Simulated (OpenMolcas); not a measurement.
**V3+ in a ligand field**

V3+ with 2 ligands (hydrogen cyanide (N-bound)) in linear coordination (D∞h) at 1.76 Å. Ligand basis ANO-RCC-VDZP.
```
V     0.0000    0.0000    0.0000
N     0.0000    0.0000    1.7600
C     0.0000    0.0000    2.9100
H     0.0000    0.0000    3.9800
N     0.0000    0.0000   -1.7600
C     0.0000    0.0000   -2.9100
H     0.0000    0.0000   -3.9800
```

| Item | Value |
| --- | --- |
| Program | OpenMolcas 26.06 |
| Method | CASSCF |
| Basis | ANO-RCC-VDZP [5s4p2d1f] |
| Scalar Hamiltonian | DKH2, point nucleus |
| Active space | 2 electrons in 5 orbitals (3d) |
| State averaging | 2S+1 = 3 even, 10 roots; 2S+1 = 1 even, 15 roots |
| Spin-orbit coupling | RASSI with atomic mean-field integrals over the reference wave functions |

The lowest spin-free states (labels by Λ), above the lowest:

| State | Degeneracy | E (cm-1) |
| --- | --- | --- |
| 3Φ | 2 | 0.0 |
| 3Σ | 1 | 1287 |
| 3Π | 2 | 4058 |
| 1Σ | 1 | 11804 |
| 3Δ | 2 | 12098 |
| 1Γ | 2 | 12349 |
| 1Π | 2 | 12746 |
| 3Σ | 1 | 14315 |
| 1Φ | 2 | 18570 |
| 1Δ | 2 | 21223 |
| 1Δ | 2 | 27481 |
| 3Π | 2 | 29209 |
| 1Π | 2 | 35600 |
| 1Σ | 1 | 36350 |
| 1Σ | 1 | 57264 |

The lowest levels with spin-orbit coupling:

```json
{"E (cm-1)": "0.0", "Degeneracy": "2", "2S+1": "3", "g": "0.00 0.00 2.00"}
{"E (cm-1)": "300.3", "Degeneracy": "2", "2S+1": "3", "g": "0.00 0.00 6.00"}
{"E (cm-1)": "597.7", "Degeneracy": "2", "2S+1": "3", "g": "0.00 0.00 10.00"}
{"E (cm-1)": "1547", "Degeneracy": "1", "2S+1": "3", "g": ""}
{"E (cm-1)": "1574", "Degeneracy": "2", "2S+1": "3", "g": "0.00 0.00 3.99"}
{"E (cm-1)": "4260", "Degeneracy": "1", "2S+1": "3", "g": ""}
{"E (cm-1)": "4288", "Degeneracy": "1", "2S+1": "3", "g": ""}
{"E (cm-1)": "4361", "Degeneracy": "2", "2S+1": "3", "g": "0.00 0.00 2.01"}
{"E (cm-1)": "4456", "Degeneracy": "2", "2S+1": "3", "g": "0.00 0.00 6.00"}
{"E (cm-1)": "12114", "Degeneracy": "1", "2S+1": "1", "g": ""}
{"E (cm-1)": "12176", "Degeneracy": "2", "2S+1": "3", "g": "0.00 0.00 0.06"}
{"E (cm-1)": "12403", "Degeneracy": "2", "2S+1": "3", "g": "0.00 0.00 4.00"}
{"E (cm-1)": "12598", "Degeneracy": "2", "2S+1": "3", "g": "0.00 0.00 8.00"}
{"E (cm-1)": "12655", "Degeneracy": "2", "2S+1": "1", "g": "0.00 0.00 8.00"}
{"E (cm-1)": "13061", "Degeneracy": "2", "2S+1": "1", "g": "0.00 0.00 1.97"}
{"E (cm-1)": "14620", "Degeneracy": "1", "2S+1": "3", "g": ""}
{"E (cm-1)": "14642", "Degeneracy": "2", "2S+1": "3", "g": "0.00 0.00 3.97"}
{"E (cm-1)": "18877", "Degeneracy": "2", "2S+1": "1", "g": "0.00 0.00 6.00"}
{"E (cm-1)": "21521", "Degeneracy": "2", "2S+1": "1", "g": "0.00 0.00 4.00"}
{"E (cm-1)": "27786", "Degeneracy": "2", "2S+1": "1", "g": "0.00 0.00 4.00"}
```

Powder χT (cm3 K/mol): 0.129 at 2 K, 0.148 at 10 K, 0.24 at 50 K, 0.366 at 100 K, 0.667 at 200 K, 0.947 at 300 K. The effective moment at 300 K is 2.828 √(χT) = 2.75 μB.

The lowest level has 2S+1 = 3, for which the spin-only value is χT = S(S+1) / 2 = 1.000 cm3 K/mol (g = 2). The computed 0.947 at 300 K differs by -0.053, through orbital momentum, spin-orbit coupling and any other state in reach.

Metal share of the active 3d orbitals (Löwdin): 75, 90, 90, 100, 100 %; Mulliken charge of the metal 2.23.

Without dynamic correlation the repulsion within the d shell is too large (B by tens of per cent), so at a given field states of lower spin stand too high. The least metal-like active orbital is 75 % on the metal (Löwdin) and no ligand orbital is active, so the numbers are rough. Ligand-to-metal charge-transfer states are missing. With no ligand orbital active B as a rule stays too high, so bands that hang on it stand too high and its fall with covalency is understated. No π* orbital is active, which lowers the field, and the bond length is a model value, so 10Dq can be off either way by tens of per cent, and charge-transfer states below the high d-d states are missing. No measured value stands beside these numbers; the geometry is a model, was not optimised and need not be the one that this ion takes.

The RASSCF and RASSI steps took 9.9 s on 1 thread of Arm Neoverse V1 (shared host); the integral step is not counted.

With an even number of electrons the g values are those of a degenerate or nearly degenerate non-Kramers pair.
